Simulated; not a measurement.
Lr13+, configuration [Hg] 5f(5/2: 6, 7/2: 3) 6p(1/2: 1, 3/2: 0) (not the ground configuration).

Calculated with a radial shooting solver on a logarithmic mesh with Libxc functionals: Dirac Kohn-Sham, PBE, spin-unpolarised, spherical densities, finite nucleus; Fermi nuclear charge, rms radius 5.95 fm (estimated from 0.836 A^(1/3) + 0.57 fm).

Energy parts (eV):
| part | energy |
|---|---|
| total | -1025230.70 |
| kinetic | 1349742.12 |
| electron-nucleus | -2712964.04 |
| Hartree | 353908.28 |
| exchange-correlation | -15917.05 |

Orbitals (lengths in bohr, moments of r in powers of bohr; r(90%) holds 90 % of the orbital's charge):
orbital  occ.  eigenvalue (eV)      <r>  r(90%)
1s1/2       2        -153492.9  0.01143  0.0215
2s1/2       2        -30179.45  0.04704  0.0753
2p1/2       2        -29282.02  0.03733  0.0643
2p3/2       4        -22451.87  0.04918  0.0801
3s1/2       2        -8059.005   0.1234   0.183
3p1/2       2        -7634.592   0.1149   0.175
3p3/2       4        -6015.059   0.1361   0.204
3d3/2       4        -5348.640   0.1165   0.181
3d5/2       6        -5045.099   0.1225   0.189
4s1/2       2        -2355.764   0.2655   0.380
4p1/2       2        -2155.131   0.2619   0.380
4p3/2       4        -1709.201   0.3016   0.435
4d3/2       4        -1393.740   0.2944   0.435
4d5/2       6        -1315.984   0.3056   0.450
4f5/2       6        -900.5785   0.2868   0.439
4f7/2       8        -878.5709   0.2921   0.446
5s1/2       2        -730.0147   0.5339   0.752
5p1/2       2        -644.9270   0.5470   0.776
5p3/2       4        -524.6480   0.6261   0.886
5d3/2       4        -399.0825   0.6714   0.967
5d5/2       6        -380.8694   0.6956    1.00
5f5/2       6        -235.3815   0.8221    1.23
5f7/2       3        -231.7768   0.8356    1.24
6s1/2       2        -280.1538    1.060    1.47
6p1/2       1        -249.0285    1.120    1.56
6p3/2       0        -218.6158    1.261    1.75

The highest occupied level is 5f7/2 at -231.78 eV. Summed over all electrons, <r^2> = 22.81 bohr^2, which gives a Langevin (diamagnetic) susceptibility term of -18.1 x 10^-6 cm^3/mol. The electron density at the nucleus is 1.574e+07 e/bohr^3. The density falls to 0.001 e/bohr^3 at r = 2.24 bohr.

Cost: the calculation behind this needed 0.18 s (wall time) on one thread (processor not recorded).
